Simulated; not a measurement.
Lv-, 117 electrons, occupied as [Rn] 5f14 6d10 7s2 7p5. Method: scalar-relativistic Kohn-Sham, PBE, spin-unpolarised, spherical densities, finite nucleus; Fermi nuclear charge, rms radius 6.12 fm (estimated from 0.836 A^(1/3) + 0.57 fm); hard spherical wall at 8 bohr; computed with a radial shooting solver on a logarithmic mesh with Libxc functionals.

Normalised radial functions P(r) = r R(r), r in bohr:

| r | 5f | 6d | 7d |
|---|---|---|---|
| 0.0004331 | 0.0000 | 0.0000 | 0.0000 |
| 0.0006888 | 0.0000 | 0.0000 | 0.0000 |
| 0.001104 | 0.0000 | 0.0001 | 0.0000 |
| 0.001756 | 0.0000 | 0.0002 | 0.0000 |
| 0.002816 | 0.0000 | 0.0006 | 0.0001 |
| 0.004478 | 0.0000 | 0.0019 | 0.0003 |
| 0.007179 | 0.0002 | 0.0060 | 0.0011 |
| 0.01142 | 0.0012 | 0.0182 | 0.0034 |
| 0.01831 | 0.0062 | 0.0518 | 0.0097 |
| 0.02911 | 0.0275 | 0.1247 | 0.0233 |
| 0.04667 | 0.1083 | 0.2321 | 0.0434 |
| 0.07423 | 0.3301 | 0.2454 | 0.0458 |
| 0.119 | 0.7021 | -0.0477 | -0.0091 |
| 0.1893 | 0.7541 | -0.3562 | -0.0664 |
| 0.3034 | -0.1936 | 0.1008 | 0.0198 |
| 0.4826 | -1.3148 | 0.4949 | 0.0904 |
| 0.7737 | -1.1133 | -0.3942 | -0.0803 |
| 1.231 | -0.3484 | -0.9868 | -0.1549 |
| 1.973 | -0.0362 | -0.5568 | 0.0594 |
| 3.138 | -0.0010 | -0.1283 | 0.3644 |
| 5.03 | 0.0000 | -0.0105 | 0.5531 |
| 8 | 0.0000 | 0.0000 | 0.0000 |

5f: eigenvalue -118.39 eV, 1 radial node at r = 0.283 bohr, <r> = 0.640 bohr, 90 % of the charge inside 0.954 bohr. 6d: eigenvalue -18.955 eV, 3 radial nodes at r = 0.113, 0.285, 0.657 bohr, <r> = 1.41 bohr, 90 % of the charge inside 2.07 bohr. 7d (empty): eigenvalue 7.933 eV, 4 radial nodes at r = 0.113, 0.284, 0.647, 1.79 bohr, <r> = 4.82 bohr, 90 % of the charge inside 6.40 bohr.

Cost: the calculation behind this took 0.24 s of wall time on one thread (processor not recorded).
